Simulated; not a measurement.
Relaxations of different proposals for one formula. ZrH3(CH3). Multiplicity 1 throughout.

Method: PBE/def2-TZVP with def2 ECPs, restricted.

```tsv
	start	first stationary point	final structure	point group	ΔE (kcal/mol)
A	square planar, trans C/H, H/H	minimum	same bonds, tetrahedral	C3v	0.0
B	square pyramidal with the centre at the apex	first-order saddle (C3v; tetrahedral; against the end: another conformation, H–C–Zr–H torsions 60° against 0/120°)	same bonds, tetrahedral	C3v	0.0
C	trigonal monopyramidal, H at the apex	first-order saddle (C3v; tetrahedral; against the end: another conformation, H–C–Zr–H torsions 60° against 0/120°)	same bonds, tetrahedral	C3v	0.0
D	trigonal monopyramidal, C at the apex	first-order saddle (C3v; tetrahedral; against the end: another conformation, H–C–Zr–H torsions 60° against 0/120°)	same bonds, tetrahedral	C3v	0.0
E	square pyramidal with the centre at the apex	first-order saddle (C3v; tetrahedral; against the end: another conformation, H–C–Zr–H torsions 60° against 0/120°)	same bonds, tetrahedral	C3v	0.0
```

A symmetric start tends to keep its symmetry and may stop on a saddle point; such points were followed down their imaginary modes. ΔE is the electronic energy of the final structure above the lowest one found. Bonds are judged by distance (1.2 times the sum of covalent radii, 1.32 for bridging hydrogen, 1.5 where pieces are held stiffly; atoms across a flat four-ring of two O, N, S or halogen bridges, and doubly bridged s-block atoms, are not joined). These are local relaxations, not a global search.
